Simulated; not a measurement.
Reactions of FH₃Sb₂, SMILES `[F][SbH][SbH2]`.

Program: an electronic-structure code. Geometries: PBE0-D4/def2-TZVP. ΔE: electronic, gas phase. CBS: MP2 limit from def2 TZ/QZ plus the TZ coupled-cluster correction, frozen cores. This one scheme is used for every species. No spin–orbit coupling; open shells (•) take unrestricted orbitals. Elements past krypton have def2 core potentials. For Sb, Se outer-core shells are correlated without core-valence functions, which leaves a few kJ/mol of doubt a bond. Scalar relativity is left out up to krypton. Each species was taken in one conformer, which may not be the lowest.

Order these by ΔE at CCSD(T)/CBS, lowest first. (Estimate.)
A. `[F][SbH][SbH2]` + `N[SiH](O)F` → `N[SiH](O)[SbH2]` + `[F][SbH][F]`
B. `[F][SbH][SbH2]` + CH₃OH → `C[O][SbH][F]` + `[SbH3]`
C. `[F][SbH][SbH2]` + H–F → `[F][SbH][F]` + `[SbH3]`
D. `[F][SbH][SbH2]` → `[F][SbH]`• + `[SbH2]`•
E. `[F][SbH][SbH2]` + `CB[CH2][AlH2]` → `CB[CH2][SbH2]` + `[F][SbH][AlH2]`
F. `[F][SbH][SbH2]` + `CBOC` → `C[O][SbH][F]` + `C[BH][SbH2]`
G. `[F][SbH][SbH2]` + `C=COC(C)C` → `C[CH](C)[SbH2]` + `C=C[O][SbH][F]`
H. `[F][SbH][SbH2]` + H₂Se → `[F][SbH][SeH]` + `[SbH3]`

H (-1.4 kcal/mol), G (+2.4 kcal/mol), C (+4.3 kcal/mol), B (+8.2 kcal/mol), E (+10.9 kcal/mol), A (+36.0 kcal/mol), F (+41.2 kcal/mol), D (+46.5 kcal/mol).

Largest T1 diagnostic: 0.016, for `[F][SbH]`•.

Wall-clock times of runs on species here: PBE0-D4/def2-TZVP vibrational analysis (19 runs), 1.2 s to 2.7 min each. They ran on 2 to 4 threads of various AMD EPYC, Arm Neoverse and Intel Xeon processors (where recorded), plus one NVIDIA H100 GPU for one of the runs. Some shared hosts and GPUs; development build.
